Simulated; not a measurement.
Species: cyclopenta-1,4-dien-1-ylsilane, C₅H₈Si (charge 0, singlet). SMILES: C1=CCC=C1[SiH3]

Atoms: Si1, C2, C3, C4, C5, C6, H7, H8, H9, H10, H11, H12, H13, H14. Bonds: Si1-C2, Si1-H7, Si1-H8, Si1-H9, C2-C3, C2-C6, C3-C4, C3-H10, C4-C5, C4-H11, C4-H12, C5-C6, C5-H13, C6-H14.

Optimised bond lengths (Å) and angles (degrees) at several levels: SVWN5/def2-TZVP with the program; PBE/def2-TZVP with the program; PBE0/def2-TZVP with the program.

```tsv
coordinate	SVWN5/def2-TZVP	PBE/def2-TZVP	PBE0/def2-TZVP
Si1-C2	1.845	1.867	1.857
Si1-H7	1.498	1.498	1.489
Si1-H9	1.496	1.495	1.486
C2-C3	1.354	1.363	1.350
C2-C6	1.458	1.476	1.471
C3-C4	1.480	1.499	1.492
C3-H10	1.093	1.090	1.083
C4-C5	1.480	1.499	1.491
C2-Si1-H7	111.2	111.0	111.0
C2-Si1-H9	108.9	109.4	109.1
H7-Si1-H8	107.3	107.3	107.4
H7-Si1-H9	109.2	109.0	109.1
Si1-C2-C3	125.0	125.6	125.3
```
